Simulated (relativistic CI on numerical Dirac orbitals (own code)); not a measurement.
Radial Dirac CI calculation of Db⁸²⁺.

Command:

```sh
python run_levels.py task.json out
```

Input:

```
atom Db  Z=105  charge=82  electrons=23
nucleus A=268  rms_radius_fm=5.9599
hamiltonian dirac-coulomb  breit=on  qed=on  c_scale=1
orbitals kli  potential=per-configuration
slater_scale 1
correlation none
mixing on
grid step=0.0125 r_max=2
scf mixing=0.4 start=green max_iterations=150 tolerance=1e-05 node_fill=0.05
configurations
  [Ar] 3d5
  [Ne] 3s2 3p5 3d6
end
```

Output:

```
SCF 1: [Ar] 3d5
 iter      energy (Ha)   residual   last orbital (Ha)
    1    -31520.143231   7.68e+00   -557.93546
    2    -31612.815723   4.51e+00   -498.56636
    3    -31660.421046   1.33e-01   -421.08277
    4    -31660.487805   4.85e-02   -422.00348
    5    -31660.495870   1.35e-04   -421.31963
    6    -31660.495863   2.47e-05   -421.32059
    7    -31660.495862   7.31e-07   -421.32033
SCF 2: [Ne] 3s2 3p5 3d6
 iter      energy (Ha)   residual   last orbital (Ha)
    1    -31466.222954   7.69e+00   -557.93546
    2    -31560.067133   4.52e+00   -498.28119
    3    -31608.223766   1.34e-01   -420.52852
    4    -31608.296027   4.98e-02   -421.47123
    5    -31608.304361   1.68e-04   -420.76114
    6    -31608.304352   2.77e-05   -420.76190
    7    -31608.304350   1.34e-06   -420.76174
orbital energies (Ha): 2s -1422.1767  2p1/2 -1390.3500  2p3/2 -1109.8175  3s -540.2915  3p1/2 -526.8075  3p3/2 -454.0249  3d3/2 -435.3830  3d5/2 -421.3203
configuration averages (Ha): Dirac-Coulomb, Breit, QED
  3p6 3d5                     -31660.495862   53.645833   43.743007
  3p5 3d6                     -31608.304350   53.137222   43.592953
levels: no., configuration, term, J, E (cm-1), weight
   1 3p6 3d5                2D   5/2              0.0  0.29
   2 3p6 3d5                6S   5/2        2806363.0  0.27
   3 3p6 3d5                2H   11/2       2920858.2  0.48
   4 3p6 3d5                4G   7/2        2932657.1  0.29
   5 3p6 3d5                4D   3/2        2979640.5  0.36
   6 3p6 3d5                2G   9/2        3018601.3  0.39
   7 3p6 3d5                2D   5/2        3087907.3  0.44
   8 3p6 3d5                2F   7/2        3136980.2  0.39
   9 3p6 3d5                2S   1/2        3179222.0  0.38
  10 3p6 3d5                2D   3/2        3418865.2  0.69
  11 3p6 3d5                6S   5/2        5733633.5  0.41
  12 3p6 3d5                4G   11/2       5816945.2  0.52
  13 3p6 3d5                4D   7/2        5841685.8  0.53
  14 3p6 3d5                4G   9/2        5854644.4  0.66
lowest total energy -31590.541885 Ha
end: converged
```

Against the reference input this run has: SCF tolerance 1e-05. The reference run ends at -31590.541885 Ha with Breit and QED terms. The change (SCF tolerance 1e-05) leaves the energy and the levels as they were.
